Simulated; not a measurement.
A set of 12 reactions (substitution), with CCSD(T)/CBS values in kJ/mol:

| reaction | ΔE |
| --- | --- |
| `CC(C)C(C)(C)C(C)C` + `[CH3][GeH]([OH])[SeH]` → `C[O][GeH]([CH3])[SeH]` + `CC(C)C(C)C(C)C` | 61.2 |
| `C=COCCCC` + `CCCO` → `C=COCCC` + `CCCCO` | -0.4 |
| `C=COCCCC` + `[AlH2][SeH]` → `C[Se][AlH2]` + `C=COCCC` | 11.0 |
| `CS[Si](Cl)(Cl)Cl` + `C#CS` → `C#CSC` + `S[Si](Cl)(Cl)Cl` | -7.0 |
| `COC(F)(F)CF` + H–F → `FCC(F)(F)F` + CH₃OH | 27.4 |
| `CC(C)C(C)(C)C(C)C` + `[NH2][Ge]([Cl])([Cl])[Cl]` → `CC(C)[NH][Ge]([Cl])([Cl])[Cl]` + `CC(C)C(C)C` | 8.6 |
| `CS[Si](Cl)(Cl)Cl` + `CBNC` → `CBN(C)C` + `S[Si](Cl)(Cl)Cl` | 21.5 |
| `CC(C)C(C)(C)C(C)C` + `NC(N)=S` → `CNC(N)=S` + `CCC(C)(C)C(C)C` | 17.9 |
| `C=COCCCC` + `O[SiH2]N[SiH2]Cl` → `CO[SiH2]N[SiH2]Cl` + `C=COCCC` | 54.5 |
| `COC(F)(F)CF` + `OC(F)F` → `FCOC(F)F` + `COC(F)F` | 42.2 |
| `C=COCCCC` + `[OH][AlH2]` → `C=C[O][AlH2]` + `CCCCO` | 23.9 |
| `CC(C)C(C)(C)C(C)C` + `[F][AlH][SH]` → `C[S][AlH][F]` + `CCC(C)(C)C(C)C` | 15.1 |

Program: an electronic-structure code. Geometries: PBE0-D4/def2-TZVP. ΔE: electronic, gas phase. CBS: MP2 limit from def2 TZ/QZ plus the TZ coupled-cluster correction, frozen cores. This one scheme is used for every species. DFT in def2-TZVPP. B3LYP here is the variant with VWN-RPA as its local correlation; programs differ in this. For Ge, Se outer-core shells are correlated without core-valence functions, which leaves a few kJ/mol of doubt a bond. Scalar relativity is left out up to krypton. One conformer a species, not always the lowest.

**Question.** Give the mean, mean absolute and largest difference (level minus CCSD(T)/CBS, kJ/mol) for: r2SCAN-D4, ωB97M-V, B2PLYP, PBE, r2SCAN, PBE0, B3LYP, SCS-MP2/def2-TZVPP, HF/def2-QZVPP, MP2/def2-QZVPP, SCS-MP2/def2-QZVPP, HF/CBS(def2), MP2/CBS(def2), CCSD/CBS(def2). (An estimate is asked.)

**Answer.** The calculation gave: 
| level | mean | mean absolute | largest |
| --- | --- | --- | --- |
| r2SCAN-D4 | -3.3 | 3.7 | -10.4 |
| ωB97M-V | -1.4 | 1.9 | -8.0 |
| B2PLYP | -6.2 | 6.2 | -13.4 |
| PBE | -8.2 | 8.5 | -16.6 |
| r2SCAN | -4.5 | 4.8 | -11.9 |
| PBE0 | -6.5 | 6.7 | -13.6 |
| B3LYP | -10.9 | 11.1 | -25.0 |
| SCS-MP2/def2-TZVPP | -1.9 | 2.0 | -5.4 |
| HF/def2-QZVPP | -13.6 | 13.9 | -33.9 |
| MP2/def2-QZVPP | 2.4 | 2.8 | 7.8 |
| SCS-MP2/def2-QZVPP | -1.5 | 1.6 | -3.0 |
| HF/CBS(def2) | -13.7 | 13.9 | -33.9 |
| MP2/CBS(def2) | 2.9 | 3.2 | 8.8 |
| CCSD/CBS(def2) | -1.4 | 1.6 | -4.4 |

The largest T1 diagnostic in the set is 0.016, for `NC(N)=S` (customary mark 0.02).

CCSD(T)/CBS is a level of theory with its own doubt, and the functionals carry their triple-zeta basis error, so these figures describe this set and don't rank the functionals.

Wall-clock times of runs on species here (2 to 29 atoms): PBE0-D4/def2-TZVPP single point (35 runs), 0.15 to 15 s each on 2 to 6 threads, plus one NVIDIA H100 GPU for 9 of the runs; wB97M-V/def2-TZVPP single point (35 runs), 0.55 to 24 s each on 2 to 6 threads, plus one NVIDIA H100 GPU for 9 of the runs; PBE0-D4/def2-TZVP relaxation (35 runs), 0.76 s to 2 min each on 2 to 6 threads, plus one NVIDIA H100 GPU for 11 of the runs; PBE0-D4/def2-TZVP vibrational analysis (24 runs), 1.2 s to 6.7 min each on 2 to 5 threads, plus one NVIDIA H100 GPU for 3 of the runs. They ran on various AMD EPYC, Arm Neoverse and Intel Xeon processors (where recorded). Some hosts and some GPUs were shared, so the times are rough. The program was a development build.
